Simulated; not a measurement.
Consider the adduct formation: CH₃OH + `CBC` → `C[OH+][BH-](C)C`.

Program: an electronic-structure code. Geometries: PBE0-D4/def2-TZVP. ΔE: electronic, gas phase. CCSD(T)/CBS adds triple-zeta CCSD(T) − MP2 to the extrapolated MP2 energy (def2 sets, frozen cores). This one scheme is used for every species. Functionals use def2-TZVPP. B3LYP here is the variant with VWN-RPA as its local correlation; programs differ in this. Each species was taken in one conformer, which may not be the lowest.

CCSD(T)/CBS gives -0.48 eV.

Task: Another level gave -0.49 eV. Which?
A. BHLYP/def2-TZVPP
B. PBE/def2-TZVPP
C. B3LYP/def2-TZVPP
D. PBE0-D4/def2-TZVPP

Result: D. PBE0-D4 -0.49, B3LYP -0.21, PBE -0.38, BHLYP -0.26 eV.

Task: What do rigid-rotor, harmonic-oscillator terms from PBE0-D4/def2-TZVP frequencies (298.15 K, 1 bar) make of the CCSD(T)/CBS value? (Estimate.)

Result: The calculation gave: ΔZPE = +0.15 eV, ΔH = -0.37 eV, ΔS = -168 J/(mol·K), ΔG = +0.15 eV.

Largest T1 diagnostic among the species: 0.010.

The D4 term adds −0.18 eV with B3LYP and −0.10 eV with PBE0; it sums over pairs of atoms, weighted by their polarisabilities, and B3LYP, whose exchange is more repulsive, gets the larger term. Leaving LDA and LC-ωPBE aside and taking each functional with its dispersion term where it has one, the values, not all of them listed here, spread over 0.14 eV, from r2SCAN0-D4 to B2PLYP. LDA lies −0.49 eV from PBE without D4. At CCSD(T), def2-SVP lies −0.16 eV from the extrapolated value and def2-TZVPP −0.04 eV.

CCSD(T)/CBS has its own doubt, a few kJ/mol and more with outer-core shells, so smaller differences from it don't rank the levels.

Wall times of runs on species here (6 to 16 atoms): CCSD(T)/def2-SVP single point (3 runs), 0.55 to 8 s each; PBE0-D4/def2-TZVPP single point (3 runs), 1.2 to 3 s each; PBE0-D4/def2-TZVP relaxation (3 runs), 6 to 31 s each; PBE0-D4/def2-TZVP vibrational analysis (3 runs), 29 s to 3.5 min each. They ran on 2 to 4 threads of AMD EPYC 7B13 (where recorded). Some hosts were shared with other jobs. The program was a development build.
